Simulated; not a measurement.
Input file for `[OH][GeH2][C]1=CN1`:

```yaml
crystal:
  periodic: [false, false, false]
  atoms:
    - {symbol: O, position_ang: [-2.280288, -0.500584, 0.038064]}
    - {symbol: Ge, position_ang: [-0.641842, -1.190323, 0.100797]}
    - {symbol: C, position_ang: [0.629657, 0.235170, 0.167280]}
    - {symbol: C, position_ang: [1.658922, 0.908275, 0.516371]}
    - {symbol: N, position_ang: [1.125968, 1.365740, -0.768887]}
    - {symbol: H, position_ang: [-2.493449, -0.139327, -0.825131]}
    - {symbol: H, position_ang: [-0.588124, -2.002566, 1.395135]}
    - {symbol: H, position_ang: [-0.380720, -2.020457, -1.167414]}
    - {symbol: H, position_ang: [2.514421, 1.108351, 1.137720]}
    - {symbol: H, position_ang: [0.538455, 2.184721, -0.590936]}
basis:
  gaussian: {orbitals: def2-TZVPP}
correlation: {method: ccsd_t}
```

```sh
$ dft run in.yaml --threads 4 --pin off --events-out ev --progress --plain --max-ram 10444MiB
```

Output of the program, abridged:

```
Functional definition: HF
1491 factors; integrals over basis functions are off by at most 9.7e-4 eV
mean field evaluation 1: about -62126.6966 eV, gradient 4.7e1 eV
mean field evaluation 2: about -62126.9754 eV, gradient 4.7e1 eV
mean field evaluation 4: about -62131.6383 eV, gradient 4.5e0 eV
mean field evaluation 8: about -62131.7098 eV, gradient 3.5e-1 eV
mean field -62131.71049672 eV, -2283.2982463686 hartree, gradient 6.8e-6 eV, S^2 0.000000; 0 other end points of the search recorded, 0 dependent functions left out; unrestricted orbitals would lower it
13 core orbitals not correlated: weight in the atoms' cores, before any rotation towards them, 1.000 or more for the frozen orbitals, at most 0.000 for the correlated occupied ones
reference -62131.71049672 eV, -2283.2982463686 hartree; 19, 19 occupied and 210, 210 virtual orbitals, 1491 factors
second order -27.68084199 eV of doubles, -0.00000000 eV of singles
cycle   1  -27.19948627 eV  change    4.8e-1 eV  update   1.2e-1
cycle   2  -27.99820743 eV  change   -8.0e-1 eV  update   3.7e-2
cycle   3  -28.15525724 eV  change   -1.6e-1 eV  update   1.8e-2
cycle   4  -28.14068355 eV  change    1.5e-2 eV  update   5.0e-3
cycle   5  -28.14185647 eV  change   -1.2e-3 eV  update   2.3e-3
cycle   6  -28.14351877 eV  change   -1.7e-3 eV  update   7.1e-4
cycle   7  -28.14325845 eV  change    2.6e-4 eV  update   3.2e-4
cycle   8  -28.14310104 eV  change    1.6e-4 eV  update   1.3e-4
cycle   9  -28.14314428 eV  change   -4.3e-5 eV  update   7.1e-5
cycle  10  -28.14314367 eV  change    6.1e-7 eV  update   2.8e-5
perturbative correction -1.25230113 eV, -0.0460212178 hartree
Total energy: -62161.10594153 eV, -2284.3785090402 hartree
```

It took 3.6 min on 4 threads of an Arm Neoverse V1 on a shared host, with 5 GiB of host memory at the peak.

MP2 recovers 94.2 % of the CCSD(T) correlation energy and the triples give 4.3 %; T1 = 0.0121.
